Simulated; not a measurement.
Initial-state core-level shifts of neutral astatine when its valence configuration changes from [Hg] 6p5. All-electron calculation, Dirac Kohn-Sham, PBE, spin-unpolarised, spherical densities, point nucleus; open shells fill j = l - 1/2 first. Program: a radial shooting solver on a logarithmic mesh with Libxc functionals. Shifts are changes of the shell-averaged eigenvalues in eV (positive: less bound).

valence,1s,3s,3p,5p
[Xe] 4f14 5d10 6s1 6p6,-2.009,-1.951,-1.950,-1.892
[Xe] 4f13 5d10 6s2 6p6,-22.563,-26.850,-26.782,-9.512
[Xe] 4f13.5 5d10 6s2 6p5.5,-11.188,-13.312,-13.279,-4.743
[Xe] 4f13.5 5d10 6s1.5 6p6,-12.188,-14.282,-14.249,-5.681
[Xe] 4f14 5d9.5 6s2 6p5.5,-3.336,-3.419,-3.418,-2.838
[Xe] 4f14 5d10 6s1.5 6p5.5,-1.014,-0.985,-0.985,-0.956
[Xe] 4f14 5d9 6s2 6p6,-6.692,-6.859,-6.856,-5.659

Cost: 8 timed runs behind this took 0.2 to 0.21 s of wall time each (median 0.21 s), on one thread (processor not recorded).
